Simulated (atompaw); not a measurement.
# PBE PAW (atompaw) dataset for Gd, scalar-relativistic all-electron reference.

The input file (atompaw 4.2.0.5):

```
Gd 64
GGA-PBE scalarrelativistic loggrid 2001 logderivrange -6 5 276
6 6 5 4 0 0
6 1 0
5 2 1.5
4 3 6.5
0 0 0
c
c
c
c
v
v
c
c
c
v
v
c
c
v
v
3
3.00 2.15 2.10 2.95
n
n
y
3.35
n
y
3.55
n
custom polynom gramschmidtortho besselshape
bessel
1.80
3.00
2.25
3.00
3.00
3.00
1.05
1.05
PWSCFOUT
UPFDX 0.0125d0 UPFXMIN -7.d0 UPFZMESH 64.d0
END
```

Command:

```bash
atompaw < Gd.input > Gd.log
```

The program printed (summary file):

```
Completed calculations for Gd (AE)

 Exchange-correlation type: GGA, Perdew-Burke-Ernzerhof

 Radial integration grid is logarithmic
 r0 =   1.0575335E-04 h =   6.7682145E-03   n =      2001 rmax =   8.0000000E+01

 Scalar relativistic calculation

 AEatom converged in  37 iterations
   nz     =  64.00
   delta  =       3.343829233135E-16

 All Electron Orbital energies:
  n  l      occupancy      energy
  1  0      2.0000000E+00 -3.6829048E+03
  2  0      2.0000000E+00 -6.0833312E+02
  3  0      2.0000000E+00 -1.3511917E+02
  4  0      2.0000000E+00 -2.7448919E+01
  5  0      2.0000000E+00 -3.7880275E+00
  6  0      2.0000000E+00 -3.1472400E-01
  2  1      6.0000000E+00 -5.4134024E+02
  3  1      6.0000000E+00 -1.1436937E+02
  4  1      6.0000000E+00 -2.0602828E+01
  5  1      6.0000000E+00 -2.1076051E+00
  6  1      0.0000000E+00 -1.0008896E-01
  3  2      1.0000000E+01 -8.6990846E+01
  4  2      1.0000000E+01 -1.1133302E+01
  5  2      1.5000000E+00 -2.2478338E-01
  4  3      6.5000000E+00 -8.7383169E-01

 Total energy
   Total                    :   -22541.96304455391510

 ---
 Completed calculations for Gd (SC)

 Exchange-correlation type: GGA, Perdew-Burke-Ernzerhof

 Radial integration grid is logarithmic
 r0 =   1.0575335E-04 h =   6.7682145E-03   n =      2001 rmax =   8.0000000E+01

 Scalar relativistic calculation

 SCatom converged in   4 iterations
   nz     =  64.00
   delta  =       1.974940725740E-17

 Valence Electron Orbital energies:
  n  l      occupancy      energy
   5  0      2.0000000E+00 -3.7880275E+00
   6  0      2.0000000E+00 -3.1472400E-01
   5  1      6.0000000E+00 -2.1076051E+00
   6  1      0.0000000E+00 -1.0008896E-01
   5  2      1.5000000E+00 -2.2478338E-01
   4  3      6.5000000E+00 -8.7383169E-01

 Total energy
   Total                    :   -22541.96304456330472
   Valence                  :     -682.54442792378143

 PAW parameters:
       lmax =            3
         rc =    3.0023901880053487
        irc =         1516
   rc_shape =    2.1549172817229345
    rc_vloc =    2.1116015506572134
    rc_core =    2.9620209588826687
   Vloc: truncated form - Vps(r)=A.sin(qr)/r for r<rc
   Projector type: polynomial pseudization + Gram-Schmidt ortho.
   Bessel compensation charge shape zeroed at   2.1549E+00

 Number of basis functions     8
 No.   n  nodes  l      Energy         Cp coeff         Occ
  1    5    4    0   -0.3788027E+01  0.1000000E+01  0.2000000E+01
  2    6    5    0   -0.3147240E+00  0.1043542E+01  0.2000000E+01
  3    5    3    1   -0.2107605E+01  0.1000000E+01  0.6000000E+01
  4    6    4    1   -0.1000890E+00  0.1850566E+01  0.0000000E+00
  5    5    2    2   -0.2247834E+00  0.1000000E+01  0.1500000E+01
  6  999    3    2    0.3350000E+01 -0.6304321E+00  0.0000000E+00
  7    4    0    3   -0.8738317E+00  0.1000000E+01  0.6500000E+01
  8  999    1    3    0.3550000E+01  0.5344146E+00  0.0000000E+00

 Eigenvalues of overlap operator (in the basis of projectors):
    1        3.18039309E-01
    2        3.49785530E-01
    3        7.07801736E-01
    4        2.27285944E+00
    5        9.42481008E+00
    6        2.39603301E+01
    7        2.65784978E+01
    8        6.18210056E+02

 Orbital leakage outside PAW augmentation regions
   orb  is_core?  %out_of_sphere
   1 0    T           0.00
   2 0    T           0.00
   3 0    T           0.00
   4 0    T           0.00
   5 0    F           0.25
   6 0    F          73.56
   2 1    T           0.00
   3 1    T          -0.00
   4 1    T           0.00
   5 1    F           1.55
   6 1    F          92.48
   3 2    T           0.00
   4 2    T           0.00
   5 2    F          31.83
   4 3    F           0.27

 Summary of PAW energies
   Total valence energy     :   -682.54442829584161
   Smooth energy            :    138.42538060202946
   One center               :   -820.96980889787108
   Smooth kinetic           :     98.06268060137781
   Vloc energy              :     37.64937263496093
   Smooth exch-corr         :    -17.86973361515049
   One-center xc            :   -478.75056637391003
```

The run took about 15 s on one core of a shared server CPU.
